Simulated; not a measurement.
Effect of the nuclear size on neutral flerovium, [Rn] 5f14 6d10 7s2 7p2. Calculated with a radial shooting solver on a logarithmic mesh with Libxc functionals: Dirac Kohn-Sham, BLYP, spin-unpolarised, spherical densities, finite nucleus; open shells fill j = l - 1/2 first; Fermi nuclear charge, rms radius 6.1 fm. The rms radius is varied about that value; shifts are against it.

| rms radius (fm) | total energy shift (eV) | density at nucleus (e/bohr^3) | 1s1/2 shift (meV) | 2s1/2 shift (meV) | 5p1/2 shift (meV) | 6s1/2 shift (meV) | 6p1/2 shift (meV) | 7s1/2 shift (meV) | 7p1/2 shift (meV) |
|---|---|---|---|---|---|---|---|---|---|
| 4.9927 | -1140 | 5.105e+07 | -401000 | -87800 | -349 | -457 | -64.4 | -53.0 | 1.16 |
| 5.713 | -402 | 4.477e+07 | -141000 | -30900 | -123 | -161 | -22.8 | -18.6 | 0.405 |
| 6.1036 | 0 | 4.197e+07 | 0.000 | 0.000 | 0.000 | 0.000 | 0.000 | 0.000 | 0.000 |
| 6.4942 | 403 | 3.95e+07 | 142000 | 30900 | 124 | 161 | 22.9 | 18.6 | -0.402 |
| 7.5379 | 1480 | 3.414e+07 | 521000 | 114000 | 459 | 591 | 84.8 | 68.3 | -1.46 |

Slopes of the eigenvalues against <r^2> in GHz/fm^2, as finite differences over the two radii next to the reference (eigenvalue slopes, not the field-shift constants of lines): 1s1/2 7170000, 2s1/2 1570000, 5p1/2 6280, 6s1/2 8160, 6p1/2 1160, 7s1/2 945, 7p1/2 -20.5.

Time and hardware: 5 timed runs behind this took 0.22 to 0.23 s of wall time each (median 0.22 s), on one thread (processor not recorded).
